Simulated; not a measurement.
Values are calculated unless marked as measured or tabulated.
U, configuration [Rn] 5f3 6d1 7s2. Code: a radial shooting solver on a logarithmic mesh with Libxc functionals. Model: scalar-relativistic Kohn-Sham, PBE, spin-polarised, spherical densities, finite nucleus; open shells are filled with parallel spins first (spin-orbit coupling, left out, can overturn this in heavy ions); Fermi nuclear charge, rms radius 5.8571 fm.

Unscreened Slater integrals over Kohn-Sham orbitals (hartree). They are taken over the spin-up orbitals.

integral      value
F0(6d,6d)   0.28548
F2(6d,6d)   0.14508
F4(6d,6d)  0.094481
F0(6d,5f)   0.35849
F2(6d,5f)   0.11846
F4(6d,5f)  0.064087
G1(6d,5f)  0.081353
G3(6d,5f)  0.056913
G5(6d,5f)  0.041788
F0(6d,7s)   0.24650
G2(6d,7s)  0.098147
F0(6d,6p)   0.34875
F2(6d,6p)   0.15200
G1(6d,6p)   0.15639
G3(6d,6p)  0.097369
F0(5f,5f)   0.62092
F2(5f,5f)   0.30114
F4(5f,5f)   0.19380
F6(5f,5f)   0.14123
F0(5f,7s)   0.28306
G3(5f,7s)  0.020867
F0(5f,6p)   0.53735
F2(5f,6p)   0.24902
G2(5f,6p)   0.18260
G4(5f,6p)   0.13151
F0(7s,7s)   0.22511
F0(7s,6p)   0.27767
G1(7s,6p)  0.025974
F0(6p,6p)   0.49587
F2(6p,6p)   0.27068

Derived for the open shells (J is the average intra-shell exchange parameter used in DFT+U). 5f: F4/F2 = 0.644, F6/F2 = 0.469, J = (286 F2 + 195 F4 + 250 F6)/6435 = 0.02474 hartree. 6d: Racah B = F2/49 - 5 F4/441 = 0.001890 hartree, C = 35 F4/441 = 0.007499 hartree, C/B = 3.97, F4/F2 = 0.651, J = (F2 + F4)/14 = 0.01711 hartree.

Timing: the calculation behind this took 2.1 s of wall time on one thread (processor not recorded).
